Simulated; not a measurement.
All-electron atom: Mc I in [Rn] 5f14 6d10 7s2 7p3 (a chosen configuration; the ground configuration is not known).

All-electron calculation, scalar-relativistic Kohn-Sham, PBE, spin-polarised, spherical densities, finite nucleus; open shells are filled with parallel spins first (spin-orbit coupling, left out, can overturn this in heavy ions); Fermi nuclear charge, rms radius 6.1 fm (estimated from 0.836 A^(1/3) + 0.57 fm). Program: a radial shooting solver on a logarithmic mesh with Libxc functionals.

Energy parts (hartree):
part                        energy
total                  -50426.5800
kinetic                 68430.8867
electron-nucleus      -135893.3489
Hartree                 17754.5268
exchange-correlation     -718.6445

Orbitals (lengths in bohr, moments of r in powers of bohr; r(max) is where P^2 peaks):
orbital  occ.  eigenvalue (hartree)    r(max)
1s up       1             -7601.715  0.004877
1s down     1             -7601.714  0.004877
2s up       1             -1568.983   0.03246
2s down     1             -1568.983   0.03246
2p up       3             -1154.626   0.03070
2p down     3             -1154.626   0.03070
3s up       1             -423.4813   0.09458
3s down     1             -423.4808   0.09459
3p up       3             -313.3866    0.1042
3p down     3             -313.3862    0.1042
3d up       5             -250.3189   0.08664
3d down     5             -250.3186   0.08664
4s up       1             -122.7883    0.2100
4s down     1             -122.7877    0.2100
4p up       3             -87.21652    0.2376
4p down     3             -87.21592    0.2376
4d up       5             -63.25440    0.2407
4d down     5             -63.25379    0.2407
4f up       7             -41.52250    0.2023
4f down     7             -41.52191    0.2023
5s up       1             -32.85087    0.4171
5s down     1             -32.84976    0.4171
5p up       3             -20.93271    0.4818
5p down     3             -20.93171    0.4819
5d up       5             -12.11212    0.5290
5d down     5             -12.11083    0.5289
6s up       1              -6.47655    0.8168
6s down     1              -6.47358    0.8168
5f up       7              -4.10645    0.5767
5f down     7              -4.10465    0.5767
6p up       3              -3.14850    0.9940
6p down     3              -3.14602    0.9942
6d up       5              -0.79627     1.254
6d down     5              -0.78354     1.251
7s up       1              -0.68934     1.817
7s down     1              -0.64884     1.796
7p up       3              -0.17605     2.662
7p down     0              -0.11313     2.635

The highest occupied level is 7p up at -4.790 eV. The spin density at the nucleus is -174.9 e/bohr^3 (1s -4.7, 2s 2.4, 3s 1.3, 4s 0.2, 5s 1.3, 6s 2.7, 7s -178.2). Summed over all electrons, <r^2> = 94.79 bohr^2, which gives a Langevin (diamagnetic) susceptibility term of -75.1 x 10^-6 cm^3/mol. Spin moment in Bohr magnetons: 3. The density falls to 0.001 e/bohr^3 at r = 4.88 bohr.

Run time: the calculation behind this took 0.54 s of wall time on one thread (processor not recorded).
